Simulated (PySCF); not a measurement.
## From a computed spectrum to the compound

A species of 5 atoms with charge 1 has these harmonic modes (PBE0, small Gaussian bases with core potentials, PySCF 2.14.0):

| cm⁻¹ | km/mol | symmetry |
| --- | --- | --- |
| 47 | 8.3 | a1 |
| 126 | 8.8 | b1 |
| 129 | 0.0 | a2 |
| 142 | 3.3 | b2 |
| 202 | 1.8 | a1 |
| 414 | 124.5 | b2 |
| 414 | 35.9 | a1 |
| 2270 | 337.9 | b2 |
| 2276 | 89.1 | a1 |

**Question.** Which species is it, and in which structure?

**Answer.** [Dy(CN)2]+ (singlet in the valence; each metal's 4f electrons, 9 of them, lie in its core potential, out of spins and levels):
```xyz
5

Dy    0.0000    0.0000   -0.3859
C     1.8492    0.0000    0.8922
N     2.8503    0.0000    1.4943
C    -1.8492    0.0000    0.8922
N    -2.8503    0.0000    1.4943
```
Ideal gas at 298.15 K and 1 bar: S = 375.6 J/(mol K), Cp = 85.4 J/(mol K), H − H(0 K) = 20.5 kJ/mol (rigid rotor, harmonic modes, spin degeneracy alone, that of the 4f electrons in the core included; the modes under 60 cm⁻¹ make these uncertain). An lcecp potential fixes the number of 4f electrons, so in runs with it no electron can move into or out of that shell.
 This is one of several that fit.

The PySCF run behind this (5 atoms in its input) took 24 s on 2 threads of AMD EPYC 9R45 (Zen 5). The host was shared with other jobs, which can slow a run.
